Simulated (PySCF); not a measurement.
Isomers of C4H14OSi3.

All values: PBE0/pcSseg-1 (PySCF) at GFN2-xTB geometries, gas phase, one conformer each.

Task: Rank by LUMO energy, lowest first.
A. `[CH3:1][C@H:2]([SiH2:3][CH:4]=[O:5])[SiH2:6][CH2:7][SiH3:8]` with C1–C2–Si3–C4 -170°, C2–Si3–C4–O5 25°, C1–C2–Si6–C7 85°, C2–Si6–C7–Si8 -61°
B. `[CH3:1][CH2:2][Si:3]([SiH3:4])([SiH3:5])[C:6]([CH3:7])=[O:8]` with C1–C2–Si3–Si4 -62°, C2–Si3–C6–C7 -16°
C. `[CH3:1][C:2](=[O:3])[C@H:4]([SiH3:5])[CH2:6][SiH2:7][SiH3:8]` with C1–C2–C4–Si5 -90°, C2–C4–C6–Si7 -68°, C4–C6–Si7–Si8 172°

Result: A (-1.58 eV), B (-1.14 eV), C (-0.67 eV).

Task: Rank by HOMO energy, lowest first.
A. `[CH3:1][C:2](=[O:3])[C@H:4]([SiH3:5])[CH2:6][SiH2:7][SiH3:8]` with C1–C2–C4–Si5 -90°, C2–C4–C6–Si7 -68°, C4–C6–Si7–Si8 172°
B. `[CH3:1][C@H:2]([SiH2:3][CH:4]=[O:5])[SiH2:6][CH2:7][SiH3:8]` with C1–C2–Si3–C4 -170°, C2–Si3–C4–O5 25°, C1–C2–Si6–C7 85°, C2–Si6–C7–Si8 -61°
C. `[CH2:1]=[CH:2][SiH2:3][Si@H:4]([SiH3:5])[O:6][CH2:7][CH3:8]` with C1–C2–Si3–Si4 110°, C2–Si3–Si4–Si5 -56°, Si3–Si4–O6–C7 174°, Si4–O6–C7–C8 70°
D. `[CH3:1][CH2:2][Si:3]([SiH3:4])([SiH3:5])[C:6]([CH3:7])=[O:8]` with C1–C2–Si3–Si4 -62°, C2–Si3–C6–C7 -16°

Result: C (-7.46 eV), A (-7.24 eV), B (-7.05 eV), D (-6.69 eV).

Task: Rank by the highest Hirshfeld charge on any atom, highest value first.
A. `[CH3:1][C@H:2]([SiH2:3][CH:4]=[O:5])[SiH2:6][CH2:7][SiH3:8]` with C1–C2–Si3–C4 -170°, C2–Si3–C4–O5 25°, C1–C2–Si6–C7 85°, C2–Si6–C7–Si8 -61°
B. `[CH3:1][CH2:2][Si:3]([SiH3:4])([SiH3:5])[C:6]([CH3:7])=[O:8]` with C1–C2–Si3–Si4 -62°, C2–Si3–C6–C7 -16°
C. `[CH2:1]=[CH:2][SiH2:3][Si@H:4]([SiH3:5])[O:6][CH2:7][CH3:8]` with C1–C2–Si3–Si4 110°, C2–Si3–Si4–Si5 -56°, Si3–Si4–O6–C7 174°, Si4–O6–C7–C8 70°

Result: A (+0.331 e), C (+0.246 e), B (+0.214 e).

All values together:

```tsv
SMILES	μ (D)	HOMO (eV)	LUMO (eV)	lowest IAO charge (e)	highest IAO charge (e)	lowest Hirshfeld charge (e)	highest Hirshfeld charge (e)
CC[Si]([SiH3])([SiH3])C(C)=O	3.08	-6.69	-1.14	-0.507 (C)	+0.390 (Si)	-0.228 (O)	+0.214 (Si)
C=C[SiH2][Si@H]([SiH3])OCC	0.98	-7.46	-0.79	-0.641 (O)	+0.578 (Si)	-0.226 (O)	+0.246 (Si)
CC(=O)[C@H]([SiH3])C[SiH2][SiH3]	2.66	-7.24	-0.67	-0.515 (C)	+0.614 (Si)	-0.231 (O)	+0.325 (Si)
C[C@H]([SiH2]C=O)[SiH2]C[SiH3]	2.00	-7.05	-1.58	-0.824 (C)	+0.757 (Si)	-0.247 (C)	+0.331 (Si)
```

Conformers: `[CH3:1][CH2:2][Si:3]([SiH3:4])([SiH3:5])[C:6]([CH3:7])=[O:8]` with C1–C2–Si3–Si4 -62°, C2–Si3–C6–C7 -16°; `[CH2:1]=[CH:2][SiH2:3][Si@H:4]([SiH3:5])[O:6][CH2:7][CH3:8]` with C1–C2–Si3–Si4 110°, C2–Si3–Si4–Si5 -56°, Si3–Si4–O6–C7 174°, Si4–O6–C7–C8 70°; `[CH3:1][C:2](=[O:3])[C@H:4]([SiH3:5])[CH2:6][SiH2:7][SiH3:8]` with C1–C2–C4–Si5 -90°, C2–C4–C6–Si7 -68°, C4–C6–Si7–Si8 172°; `[CH3:1][C@H:2]([SiH2:3][CH:4]=[O:5])[SiH2:6][CH2:7][SiH3:8]` with C1–C2–Si3–C4 -170°, C2–Si3–C4–O5 25°, C1–C2–Si6–C7 85°, C2–Si6–C7–Si8 -61°.

Run times: 4 timed runs behind this (PBE0/pcSseg-1 NMR shielding; inputs of 22 atoms) took 50 s to 2 min of wall time each, on one thread of Arm Neoverse N1 or Arm Neoverse V2. The hosts were shared with other jobs, which can slow a run.
